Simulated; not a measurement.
Values are calculated unless marked as measured or tabulated.
Species: Fr I. Configuration: [Rn] 7s1 (the NIST ground configuration).

Code: a radial shooting solver on a logarithmic mesh with Libxc functionals. Model: Dirac Kohn-Sham, PBEsol, spin-unpolarised, spherical densities, point nucleus.

Energy parts (hartree):
part                       energy
total                 -24322.5254
kinetic                29020.1321
electron-nucleus      -62136.9248
Hartree                 9220.9919
exchange-correlation    -426.7245

Orbitals (lengths in bohr, moments of r in powers of bohr; r(max) is where P^2 peaks; r(90%) holds 90 % of the orbital's charge):
[
 {"orbital": "1s1/2", "occ.": "2", "eigenvalue (hartree)": "-3718.225", "<1/r>": "111.6", "r(90%)": "0.0272", "r(max)": "0.008942", "<r>": "0.01479", "small-component weight": "1.12e-01"},
 {"orbital": "2s1/2", "occ.": "2", "eigenvalue (hartree)": "-679.5059", "<1/r>": "27.88", "r(90%)": "0.0968", "r(max)": "0.05274", "<r>": "0.06146", "small-component weight": "2.61e-02"},
 {"orbital": "2p1/2", "occ.": "2", "eigenvalue (hartree)": "-653.9149", "<1/r>": "27.79", "r(90%)": "0.0843", "r(max)": "0.03816", "<r>": "0.05011", "small-component weight": "2.62e-02"},
 {"orbital": "2p3/2", "occ.": "4", "eigenvalue (hartree)": "-547.0218", "<1/r>": "21.36", "r(90%)": "0.0970", "r(max)": "0.04647", "<r>": "0.05967", "small-component weight": "2.26e-02"},
 {"orbital": "3s1/2", "occ.": "2", "eigenvalue (hartree)": "-167.5662", "<1/r>": "10.19", "r(90%)": "0.236", "r(max)": "0.1486", "<r>": "0.1598", "small-component weight": "8.88e-03"},
 {"orbital": "3p1/2", "occ.": "2", "eigenvalue (hartree)": "-155.9828", "<1/r>": "10.09", "r(90%)": "0.228", "r(max)": "0.1380", "<r>": "0.1506", "small-component weight": "8.83e-03"},
 {"orbital": "3p3/2", "occ.": "4", "eigenvalue (hartree)": "-131.7288", "<1/r>": "8.396", "r(90%)": "0.251", "r(max)": "0.1546", "<r>": "0.1679", "small-component weight": "7.78e-03"},
 {"orbital": "3d3/2", "occ.": "4", "eigenvalue (hartree)": "-113.0534", "<1/r>": "8.299", "r(90%)": "0.226", "r(max)": "0.1195", "<r>": "0.1453", "small-component weight": "7.67e-03"},
 {"orbital": "3d5/2", "occ.": "6", "eigenvalue (hartree)": "-108.0003", "<1/r>": "7.940", "r(90%)": "0.233", "r(max)": "0.1239", "<r>": "0.1505", "small-component weight": "7.40e-03"},
 {"orbital": "4s1/2", "occ.": "2", "eigenvalue (hartree)": "-40.51444", "<1/r>": "4.350", "r(90%)": "0.502", "r(max)": "0.3321", "<r>": "0.3500", "small-component weight": "3.14e-03"},
 {"orbital": "4p1/2", "occ.": "2", "eigenvalue (hartree)": "-35.39688", "<1/r>": "4.238", "r(90%)": "0.507", "r(max)": "0.3288", "<r>": "0.3496", "small-component weight": "3.04e-03"},
 {"orbital": "4p3/2", "occ.": "4", "eigenvalue (hartree)": "-29.25762", "<1/r>": "3.653", "r(90%)": "0.557", "r(max)": "0.3618", "<r>": "0.3851", "small-component weight": "2.64e-03"},
 {"orbital": "4d3/2", "occ.": "4", "eigenvalue (hartree)": "-21.01213", "<1/r>": "3.466", "r(90%)": "0.572", "r(max)": "0.3509", "<r>": "0.3851", "small-component weight": "2.43e-03"},
 {"orbital": "4d5/2", "occ.": "6", "eigenvalue (hartree)": "-19.87038", "<1/r>": "3.340", "r(90%)": "0.588", "r(max)": "0.3607", "<r>": "0.3961", "small-component weight": "2.33e-03"},
 {"orbital": "4f5/2", "occ.": "6", "eigenvalue (hartree)": "-9.08747", "<1/r>": "3.043", "r(90%)": "0.618", "r(max)": "0.3120", "<r>": "0.3945", "small-component weight": "1.98e-03"},
 {"orbital": "4f7/2", "occ.": "8", "eigenvalue (hartree)": "-8.80746", "<1/r>": "2.996", "r(90%)": "0.626", "r(max)": "0.3164", "<r>": "0.4002", "small-component weight": "1.94e-03"},
 {"orbital": "5s1/2", "occ.": "2", "eigenvalue (hartree)": "-8.11234", "<1/r>": "1.876", "r(90%)": "1.06", "r(max)": "0.7047", "<r>": "0.7503", "small-component weight": "9.35e-04"},
 {"orbital": "5p1/2", "occ.": "2", "eigenvalue (hartree)": "-6.23376", "<1/r>": "1.760", "r(90%)": "1.13", "r(max)": "0.7310", "<r>": "0.7891", "small-component weight": "8.44e-04"},
 {"orbital": "5p3/2", "occ.": "4", "eigenvalue (hartree)": "-4.91511", "<1/r>": "1.546", "r(90%)": "1.25", "r(max)": "0.8045", "<r>": "0.8721", "small-component weight": "7.11e-04"},
 {"orbital": "5d3/2", "occ.": "4", "eigenvalue (hartree)": "-2.21236", "<1/r>": "1.300", "r(90%)": "1.50", "r(max)": "0.8936", "<r>": "1.017", "small-component weight": "5.24e-04"},
 {"orbital": "5d5/2", "occ.": "6", "eigenvalue (hartree)": "-2.02964", "<1/r>": "1.254", "r(90%)": "1.55", "r(max)": "0.9198", "<r>": "1.050", "small-component weight": "4.95e-04"},
 {"orbital": "6s1/2", "occ.": "2", "eigenvalue (hartree)": "-1.04105", "<1/r>": "0.7429", "r(90%)": "2.53", "r(max)": "1.581", "<r>": "1.765", "small-component weight": "1.92e-04"},
 {"orbital": "6p1/2", "occ.": "2", "eigenvalue (hartree)": "-0.57375", "<1/r>": "0.6320", "r(90%)": "3.00", "r(max)": "1.777", "<r>": "2.054", "small-component weight": "1.40e-04"},
 {"orbital": "6p3/2", "occ.": "4", "eigenvalue (hartree)": "-0.40547", "<1/r>": "0.5440", "r(90%)": "3.46", "r(max)": "2.008", "<r>": "2.352", "small-component weight": "1.06e-04"},
 {"orbital": "7s1/2", "occ.": "1", "eigenvalue (hartree)": "-0.07989", "<1/r>": "0.2272", "r(90%)": "8.15", "r(max)": "4.607", "<r>": "5.489", "small-component weight": "1.77e-05"}
]

The highest occupied level is 7s1/2 at -2.174 eV. The density falls to 0.001 e/bohr^3 at r = 4.91 bohr.

The run behind this took 0.16 s (wall time) on one thread (processor not recorded).
